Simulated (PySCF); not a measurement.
Complete the table, then read it.

| no. | species (SMILES) | atoms | electrons | dipole moment (D) | HOMO energy (eV) | LUMO energy (eV) | smallest rotational constant (GHz) |
| --- | --- | --- | --- | --- | --- | --- | --- |
| 1 | C=CC[C@@H]1OC[C@H]1OC(F)F | 21 | 86 | 2.60 | -7.49 | -0.01 | ? |
| 2 | CC#C[Si@@H](Cl)CC1CC1 | 20 | 84 | 2.54 | -7.50 | -0.06 | 0.559 |
| 3 | CCS[SiH2][SiH]([SiH3])[SiH3] | 21 | 98 | ? | -6.73 | -0.88 | 0.419 |
| 4 | CN([SiH3])C(=O)[Si@H](N)[SiH3] | 20 | 88 | 3.70 | -7.31 | -1.03 | 0.650 |
| 5 | C/C=C\[Si@@H]1CNC[SiH2]N1 | 23 | 86 | 1.82 | ? | -0.30 | 0.569 |
| 6 | CC[C@@H](C#N)[C@@H]1CC[C@@H]1C | 25 | 76 | ? | -8.50 | 0.74 | 0.710 |

Levels: PBE0/pcSseg-1 for dipole moment, HOMO energy and LUMO energy; GFN2-xTB for smallest rotational constant. Geometries: GFN2-xTB. Each SMILES stands for a single optimised conformer of the isolated species, non-relativistic unless stated. Electronic properties by PySCF.

Dipoles, sizes and rotational constants follow the conformer. The torsions of the flexible species, by atom-mapped SMILES:
- `[CH2:1]=[CH:2][CH2:3][C@@H:4]1[O:5][CH2:6][C@H:7]1[O:8][CH:9]([F:10])[F:11]`: C1–C2–C3–C4 -120°, C2–C3–C4–O5 172°, C6–C7–O8–C9 -89°, C7–O8–C9–F10 73°
- `[CH3:1][C:2]#[C:3][Si@@H:4]([Cl:5])[CH2:6][CH:7]1[CH2:8][CH2:9]1`: C3–Si4–C6–C7 -61°, Si4–C6–C7–C8 153°
- `[CH3:1][CH2:2][S:3][SiH2:4][SiH:5]([SiH3:6])[SiH3:7]`: C1–C2–S3–Si4 72°, C2–S3–Si4–Si5 160°, S3–Si4–Si5–Si6 76°
- `[CH3:1][N:2]([SiH3:3])[C:4](=[O:5])[Si@H:6]([NH2:7])[SiH3:8]`: C1–N2–C4–O5 179°, N2–C4–Si6–N7 52°, H–N7–Si6–C4 49°, H–N7–Si6–C4 -174°
- `[CH3:1][CH2:2][C@@H:3]([C:4]#[N:5])[C@@H:6]1[CH2:7][CH2:8][C@@H:9]1[CH3:10]`: C1–C2–C3–C4 66°, C2–C3–C6–C7 -177°

The conformers of `C/C=C\[Si@@H]1CNC[SiH2]N1` aren't listed.

Task: Row 1: the smallest rotational constant?

Result: 0.512 GHz.

Task: Row 3: the dipole moment?

Result: 1.37 D.

Task: What is the HOMO energy in row 5?

Result: -5.64 eV.

Task: What is the dipole moment in row 6?

Result: 4.18 D.

Task: In the completed table, which rows hold the lowest and the highest dipole moment, and what is the mean?

Result: Row 3 the lowest (1.37 D), row 6 the highest (4.18 D); the mean over the 6 rows is 2.70 D.

Task: In the completed table, which rows hold the lowest and the highest LUMO energy, and what is the mean?

Result: Row 4 the lowest (-1.03 eV), row 6 the highest (0.74 eV); the mean over the 6 rows is -0.26 eV.

Task: What is the HOMO–LUMO gap, row by row?

Result: row 1: 7.48, row 2: 7.44, row 3: 5.85, row 4: 6.28, row 5: 5.34, row 6: 9.24 eV.

Timing: 6 timed runs behind this (PBE0/pcSseg-1 NMR shielding; inputs of 20 to 25 atoms) took 54 s to 2.6 min of wall time each (median 57 s), on one thread of Arm Neoverse V2 or Intel Xeon at 2.5 GHz (where recorded). Some hosts were shared with other jobs, which can slow a run.
